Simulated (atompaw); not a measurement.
**PBE PAW (atompaw) dataset for Lr, scalar-relativistic all-electron reference.**

atompaw 4.2.0.5 was run on this input:

```
Lr 103
GGA-PBE scalarrelativistic loggrid 2001 logderivrange -9 5 351
7 7 6 5 0 0
7 0 0
7 1 0
6 2 0
0 0 0
c
c
c
c
c
v
v
c
c
c
c
v
v
c
c
c
v
c
v
3
2.90 2.60 2.65 2.45
n
n
y
1.3
n
y
-2.3
n
custom polynom gramschmidtortho gaussian
4 0 troulliermartins
1.70
2.20
2.55
1.95
2.90
2.90
1.55
1.55
PWSCFOUT
UPFDX 0.0125d0 UPFXMIN -7.d0 UPFZMESH 103.d0
END
```

Command:

```bash
atompaw < Lr.input > Lr.log
```

Output (summary file):

```
Completed calculations for Lr (AE)

 Exchange-correlation type: GGA, Perdew-Burke-Ernzerhof

 Radial integration grid is logarithmic
 r0 =   6.7864219E-05 h =   6.9900146E-03   n =      2001 rmax =   8.0000000E+01

 Scalar relativistic calculation

 AEatom converged in  43 iterations
   nz     = 103.00
   delta  =       8.253417160046E-17

 All Electron Orbital energies:
  n  l      occupancy      energy
  1  0      2.0000000E+00 -1.1346500E+04
  2  0      2.0000000E+00 -2.2215623E+03
  3  0      2.0000000E+00 -5.8160456E+02
  4  0      2.0000000E+00 -1.5889014E+02
  5  0      2.0000000E+00 -3.8626130E+01
  6  0      2.0000000E+00 -7.1269786E+00
  7  0      0.0000000E+00 -1.8789809E+00
  2  1      6.0000000E+00 -1.7531355E+03
  3  1      6.0000000E+00 -4.5500496E+02
  4  1      6.0000000E+00 -1.1783266E+02
  5  1      6.0000000E+00 -2.5367762E+01
  6  1      6.0000000E+00 -4.0699412E+00
  7  1      0.0000000E+00 -1.2854951E+00
  3  2      1.0000000E+01 -3.6547238E+02
  4  2      1.0000000E+01 -8.3704113E+01
  5  2      1.0000000E+01 -1.3514328E+01
  6  2      0.0000000E+00 -1.7396844E+00
  4  3      1.4000000E+01 -4.9864848E+01
  5  3      1.4000000E+01 -2.7599982E+00

 Total energy
   Total                    :   -75095.39663747783925

 ---
 Completed calculations for Lr (SC)

 Exchange-correlation type: GGA, Perdew-Burke-Ernzerhof

 Radial integration grid is logarithmic
 r0 =   6.7864219E-05 h =   6.9900146E-03   n =      2001 rmax =   8.0000000E+01

 Scalar relativistic calculation

 SCatom converged in   1 iterations
   nz     = 103.00
   delta  =       3.031849540649E-17

 Valence Electron Orbital energies:
  n  l      occupancy      energy
   6  0      2.0000000E+00 -7.1269786E+00
   7  0      0.0000000E+00 -1.8789809E+00
   6  1      6.0000000E+00 -4.0699412E+00
   7  1      0.0000000E+00 -1.2854951E+00
   6  2      0.0000000E+00 -1.7396844E+00
   5  3      1.4000000E+01 -2.7599982E+00

 Total energy
   Total                    :   -75095.39663747270242
   Valence                  :    -1559.17386120288484

 PAW parameters:
       lmax =            3
         rc =    2.9117005047103399
        irc =         1527
   rc_shape =    2.6035978721086552
    rc_vloc =    2.6587733504869844
    rc_core =    2.4619966568636231
   Vloc: Norm-conserving Troullier-Martins with l= 4;e=   0.0000E+00
   Projector type: polynomial pseudization + Gram-Schmidt ortho.
   Gaussian compensation charge shape with gausstol =   1.0000E-04

 Number of basis functions     8
 No.   n  nodes  l      Energy         Cp coeff         Occ
  1    6    5    0   -0.7126979E+01  0.1000000E+01  0.2000000E+01
  2    7    6    0   -0.1878981E+01  0.5072578E+00  0.0000000E+00
  3    6    4    1   -0.4069941E+01  0.1000000E+01  0.6000000E+01
  4    7    5    1   -0.1285495E+01 -0.3939092E+00  0.0000000E+00
  5    6    3    2   -0.1739684E+01  0.1000000E+01  0.0000000E+00
  6  999    4    2    0.1300000E+01  0.4155898E+01  0.0000000E+00
  7    5    1    3   -0.2759998E+01  0.1000000E+01  0.1400000E+02
  8  999    2    3   -0.2300000E+01 -0.3599263E-02  0.0000000E+00

 Eigenvalues of overlap operator (in the basis of projectors):
    1        3.57876540E-01
    2        1.10071525E+00
    3        1.12922548E+00
    4        4.03096604E+00
    5        7.28115477E+00
    6        7.74072803E+00
    7        2.84567459E+01
    8        2.88371249E+02

 Orbital leakage outside PAW augmentation regions
   orb  is_core?  %out_of_sphere
   1 0    T           0.00
   2 0    T           0.00
   3 0    T           0.00
   4 0    T           0.00
   5 0    T           0.00
   6 0    F           0.05
   7 0    F          42.56
   2 1    T           0.00
   3 1    T          -0.00
   4 1    T           0.00
   5 1    T           0.00
   6 1    F           1.12
   7 1    F          74.55
   3 2    T          -0.00
   4 2    T           0.00
   5 2    T           0.00
   6 2    F          19.57
   4 3    T           0.00
   5 3    F           0.27

 Summary of PAW energies
   Total valence energy     :  -1559.17339456860327
   Smooth energy            :    107.57198211776503
   One center               :  -1666.74537668636822
   Smooth kinetic           :     90.10469573430491
   Vloc energy              :      0.89123630071098
   Smooth exch-corr         :    -18.18991770732639
   One-center xc            :  -1146.07187974955491
```

The run took about 39 s on one core of a shared server CPU.
